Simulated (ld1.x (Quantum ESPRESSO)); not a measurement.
## Cutoff test, Ac (Z = 89), TM

| Item | Value |
| --- | --- |
| Element | Ac |
| Generator | ld1.x (Quantum ESPRESSO) 7.5 |
| Type | norm-conserving Troullier–Martins (Kleinman–Bylander form) |
| Functional | PBE |
| Relativity | scalar-relativistic |
| Frozen core | [Xe] 4f14 5d10 6s2 |
| Valence charge | 9 |
| Reference configuration | 5f0 6p6 6d1 7s1 7p0 (charge +1) |
| Partial waves | 7s (bound): rc 3.65 bohr; 6p (bound): rc 3.25 bohr; 6d (bound): rc 4.20 bohr; 5f (bound, empty): rc 2.20 bohr |
| Local potential | all-electron potential smoothed inside 1.90 bohr (lloc = -1) |
| Core correction | none |

The pseudo-atom Hamiltonian at the reference potential is diagonalised in spherical Bessel functions j_l(qr) that vanish at 20 bohr, with q² up to the cutoff. All-electron valence levels (Ry): 7s -0.6374, 6p -1.9017, 7p -0.3779, 6d -0.5474, 5f -0.4113.

Q: How do the lowest levels (Ry) of each channel move with the cutoff, and are there ghosts?

A:

```json
{"cutoff (Ry)": "8", "s #1": "-7.7313", "s #2": "-0.6372", "p #1": "-1.9002", "p #2": "-0.3856", "d #1": "-0.5467", "f #1": "-0.1040", "f #2": "-0.0108", "Σ f·Δε (mRy)": "9.6"}
{"cutoff (Ry)": "10", "s #1": "-8.2808", "s #2": "-0.6373", "p #1": "-1.9014", "p #2": "-0.3884", "d #1": "-0.5473", "f #1": "-0.1063", "f #2": "-0.0141", "Σ f·Δε (mRy)": "1.8"}
{"cutoff (Ry)": "12", "s #1": "-8.6356", "s #2": "-0.6373", "p #1": "-1.9014", "p #2": "-0.3900", "d #1": "-0.5474", "f #1": "-0.1091", "f #2": "-0.0177", "Σ f·Δε (mRy)": "1.6"}
{"cutoff (Ry)": "15", "s #1": "-8.8632", "s #2": "-0.6374", "p #1": "-1.9016", "p #2": "-0.3918", "d #1": "-0.5474", "f #1": "-0.1151", "f #2": "-0.0250", "Σ f·Δε (mRy)": "0.4"}
{"cutoff (Ry)": "18", "s #1": "-9.0571", "s #2": "-0.6374", "p #1": "-1.9017", "p #2": "-0.3931", "d #1": "-0.5474", "f #1": "-0.1219", "f #2": "-0.0322", "Σ f·Δε (mRy)": "0.1"}
{"cutoff (Ry)": "21", "s #1": "-9.1246", "s #2": "-0.6374", "p #1": "-1.9017", "p #2": "-0.3943", "d #1": "-0.5474", "f #1": "-0.1338", "f #2": "-0.0421", "Σ f·Δε (mRy)": "0.0"}
{"cutoff (Ry)": "400", "s #1": "-9.1984", "s #2": "-0.6374", "p #1": "-1.9017", "p #2": "-0.3975", "d #1": "-0.5474", "f #1": "-0.4113", "f #2": "-0.0833", "Σ f·Δε (mRy)": "0.0"}
```

Result: ghost states, extra bound levels that the all-electron valence spectrum of the same l lacks: s at -125.2 eV, s at -7.3 eV (a true bound ghost makes a file unfit for plane-wave use); 10 mRy is reached at 8 Ry and 1 mRy at 15 Ry.

The cutoffs count occupied waves only; the empty 5f level needs 50 Ry at the loose tolerance. Its largest configuration-test error is +347 meV.

Run time: the calculation behind this took 2.5 s on one thread (processor not recorded).
